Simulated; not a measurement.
def2 core potentials replace the inner electrons of Sn.

Species: adamantane-like cage (HSn)3(benzylSn)O6 (charge 0, multiplicity 1).

Problem. Give a relaxed geometry from the program with B3LYP-D3(BJ)/def2-SVP.

Solution. Several could match; the one computed here: the end point of this relaxation, one of several conformers.
Bond lengths (Å): Sn1–O5 2.005, Sn1–O6 2.002, Sn1–O7 1.999, Sn1–C14 2.162, Sn2–O5 1.989, Sn2–O9 1.995, Sn2–O10 1.995, Sn2–H11 1.701, Sn3–O6 1.993, Sn3–O8 1.995, Sn3–O10 1.994, Sn3–H12 1.701, Sn4–O7 1.991, Sn4–O8 1.995, Sn4–O9 1.994, Sn4–H13 1.700, C14–C15 1.501, C14–H21 1.098, C14–H22 1.099, C15–C16 1.403, C15–C20 1.406, C16–C17 1.397, C16–H23 1.093, C17–C18 1.397, C17–H24 1.093, C18–C19 1.399, C18–H25 1.092, C19–C20 1.395, C19–H26 1.092, C20–H27 1.093. Bond angles (°): O5–Sn1–O6 104.0, O5–Sn1–O7 104.8, O5–Sn1–C14 109.6, O6–Sn1–O7 104.1, O6–Sn1–C14 117.8, O7–Sn1–C14 115.2, O5–Sn2–O9 104.9, O5–Sn2–O10 104.4, O5–Sn2–H11 114.5, O9–Sn2–O10 104.6, O9–Sn2–H11 113.7, O10–Sn2–H11 113.6, O6–Sn3–O8 104.8, O6–Sn3–O10 105.0, O6–Sn3–H12 114.0, O8–Sn3–O10 104.5, O8–Sn3–H12 113.8, O10–Sn3–H12 113.7, O7–Sn4–O8 104.5, O7–Sn4–O9 104.9, O7–Sn4–H13 114.2, O8–Sn4–O9 104.6, O8–Sn4–H13 113.7, O9–Sn4–H13 113.8, Sn1–O5–Sn2 118.8, Sn1–O6–Sn3 118.5, Sn1–O7–Sn4 118.7, Sn3–O8–Sn4 118.3, Sn2–O9–Sn4 118.4, Sn2–O10–Sn3 118.3, Sn1–C14–C15 109.5, Sn1–C14–H21 107.5, Sn1–C14–H22 104.4, C15–C14–H21 113.1, C15–C14–H22 112.9, H21–C14–H22 108.9, C14–C15–C16 120.7, C14–C15–C20 120.6, C16–C15–C20 118.7, C15–C16–C17 120.7, C15–C16–H23 119.5, C17–C16–H23 119.8, C16–C17–C18 120.2, C16–C17–H24 119.7, C18–C17–H24 120.2, C17–C18–C19 119.6, C17–C18–H25 120.2, C19–C18–H25 120.2, C18–C19–C20 120.3, C18–C19–H26 120.1, C20–C19–H26 119.6, C15–C20–C19 120.6, C15–C20–H27 119.5, C19–C20–H27 119.9.
